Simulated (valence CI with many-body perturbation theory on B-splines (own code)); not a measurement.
The numbers below are computed, except where a source is named.
## Rg77+: magnetic and hyperfine properties of the levels

Method: valence CI with perturbative core correlation (CI+MBPT): six valence electrons over a frozen Dirac-Fock core [Ar] 3d10, a basis of 9 s, 9 p, 8 d, 6 f, 3 g, 1 h functions for each j, with the one-electron correlation potential Σ1 (screened to all orders), the two-electron term Σ2, the three-electron term Σ3, Breit, model QED; selected single and double excitations, second order for the rest, scaled by the run's own slope (own B-spline code, finite nucleus).

No measured spectrum was set against this ion. As an estimate, large intervals hold to a few tenths of a per cent, small ones and those within an open d or f shell to about a per cent. Among the levels kept, up to 740 cm⁻¹ of a level comes from second order outside the variational space, and about a tenth of that is noise between levels of different J, which matters for small intervals. The start configuration was taken from a lighter ion of the sequence.

A/g_I is the dipole constant over the nuclear g factor μ/I (μ in nuclear magnetons, uniformly magnetised nucleus), B/Q the quadrupole constant per barn. Both hold the static response of the core; the bare values leave it out. Large factors of s and p1/2 electrons are usually good to 5 to 10 %; those of open d and f shells near neutrality can be off by tens of per cent, and small factors of p3/2, d and f electrons come from cancelling terms and can be off by a factor of two or in sign, in half-filled shells by more. B is blank for J = 1/2, where it vanishes, and for nearly pure S terms. Energies count from the lowest level. Levels with J = 0 are left out.

Levels are named by their leading jj configuration (3d3/2^4 stands for four electrons in 3d with j = 3/2), which in mixed levels can hold well under half, so a name can repeat and another be missing.

| Level | E (eV) | g | A/g_I (MHz) | A/g_I bare | B/Q (MHz/b) | B/Q bare |
| --- | --- | --- | --- | --- | --- | --- |
| (4s^2 4p1/2^2 4p3/2^2) J=2 | 0.0 | 1.323 | 283000 | 272000 | 24600 | 24100 |
| (4s^2 4p1/2^2 4p3/2 4d3/2) J=2 | 294.7 | 1.045 | 218000 | 213000 | -6800 | -6630 |
| (4s^2 4p1/2^2 4p3/2 4d3/2) J=1 | 302.0 | 1.074 | 214000 | 209000 | -318000 | -311000 |
| (4s^2 4p1/2^2 4p3/2 4d3/2) J=3 | 302.2 | 1.065 | 217000 | 212000 | 783000 | 768000 |
| (4s^2 4p1/2^2 4p3/2 4d5/2) J=4 | 458.2 | 1.240 | 138000 | 135000 | 769000 | 752000 |
| (4s^2 4p1/2^2 4p3/2 4d5/2) J=2 | 467.2 | 1.212 | 75100 | 74700 | -447000 | -437000 |
| (4s^2 4p1/2^2 4p3/2 4d5/2) J=3 | 484.4 | 1.216 | 121000 | 118000 | -74000 | -72400 |
| (4s^2 4p1/2^2 4p3/2 4d5/2) J=1 | 491.6 | 1.068 | -122000 | -112000 | 96700 | 94600 |
| (4s^2 4p1/2^2 4d3/2^2) J=2 | 595.3 | 0.773 | 153000 | 154000 | 920 | 881 |
| (4s^2 4p1/2^2 4d3/2 4d5/2) J=3 | 764.3 | 1.063 | 83700 | 84400 | 8780 | 7910 |
| (4s^2 4p1/2^2 4d3/2 4d5/2) J=4 | 767.0 | 1.032 | 98400 | 98600 | 336000 | 329000 |
| (4s^2 4p1/2^2 4d3/2 4d5/2) J=2 | 771.9 | 1.129 | 62300 | 63100 | -94300 | -93300 |
| (4s^2 4p1/2^2 4d3/2 4d5/2) J=1 | 777.4 | 1.495 | -20700 | -20200 | 40800 | 40000 |
| (4s^2 4p1/2^2 4p3/2 4f5/2) J=3 | 791.7 | 0.984 | 99000 | 98800 | -137000 | -136000 |
| (4s^2 4p1/2^2 4p3/2 4f5/2) J=2 | 796.6 | 0.920 | 60200 | 62900 | -430000 | -422000 |
| (4s^2 4p1/2^2 4p3/2 4f5/2) J=1 | 799.8 | 0.483 | -165000 | -149000 | 71200 | 68700 |
| (4s^2 4p1/2^2 4p3/2 4f5/2) J=4 | 808.0 | 1.056 | 116000 | 115000 | 523000 | 509000 |
| (4s^2 4p1/2^2 4p3/2 4f7/2) J=5 | 847.6 | 1.190 | 96500 | 94400 | 681000 | 659000 |
| (4s^2 4p1/2^2 4p3/2 4f7/2) J=3 | 848.1 | 1.140 | 17700 | 19600 | -536000 | -528000 |
| (4s^2 4p1/2^2 4p3/2 4f7/2) J=4 | 850.0 | 1.153 | 71400 | 70500 | -182000 | -183000 |
| (4s^2 4p1/2^2 4p3/2 4f7/2) J=2 | 861.9 | 1.039 | -112000 | -104000 | 193000 | 185000 |
| (4s^2 4p1/2 4p3/2^3) J=1 | 889.7 | 1.487 | -1730000 | -1690000 | -339000 | -332000 |
| (4s^2 4p1/2 4p3/2^3) J=2 | 897.1 | 1.147 | 2290000 | 2230000 | -704000 | -689000 |
| (4s^2 4p1/2^2 4d5/2^2) J=4 | 947.7 | 1.178 | 55000 | 55600 | 84200 | 82100 |
| (4s^2 4p1/2^2 4d5/2^2) J=2 | 952.1 | 1.188 | 51800 | 52500 | -54400 | -53100 |
| (4s^2 4p1/2^2 4d3/2 4f5/2) J=4 | 1079.1 | 0.822 | 77800 | 80800 | 148000 | 143000 |
| (4s^2 4p1/2^2 4d3/2 4f5/2) J=2 | 1085.6 | 0.824 | 52300 | 55900 | -86300 | -86400 |
| (4s^2 4p1/2^2 4d3/2 4f5/2) J=3 | 1098.4 | 0.816 | 67300 | 70400 | -22200 | -24100 |
| (4s 4p1/2^2 4p3/2^3) J=2 | 1106.6 | 1.477 | 4850000 | 4730000 | -662000 | -647000 |
| (4s^2 4p1/2^2 4d3/2 4f5/2) J=1 | 1109.0 | 0.879 | -67400 | -60600 | 16300 | 15100 |
| (4s 4p1/2^2 4p3/2^3) J=1 | 1128.2 | 1.169 | -4050000 | -3960000 | -297000 | -291000 |
| (4s^2 4p1/2^2 4d3/2 4f7/2) J=4 | 1143.0 | 1.059 | 44400 | 46000 | -39800 | -44500 |
| (4s^2 4p1/2^2 4d3/2 4f7/2) J=3 | 1148.6 | 1.138 | 17900 | 19800 | -99500 | -102000 |
| (4s^2 4p1/2^2 4d3/2 4f7/2) J=5 | 1151.9 | 1.029 | 57200 | 58800 | 138000 | 130000 |
| (4s^2 4p1/2^2 4d3/2 4f7/2) J=2 | 1155.4 | 1.301 | -49700 | -47400 | 43200 | 38600 |
| (4s^2 4p1/2 4p3/2^2 4d3/2) J=2 | 1175.9 | 1.025 | 1130000 | 1100000 | -331000 | -324000 |

The run behind this took 12 min (wall time) on one thread of Intel Xeon at 2.3 GHz. The host was shared with other jobs, which can slow a run.
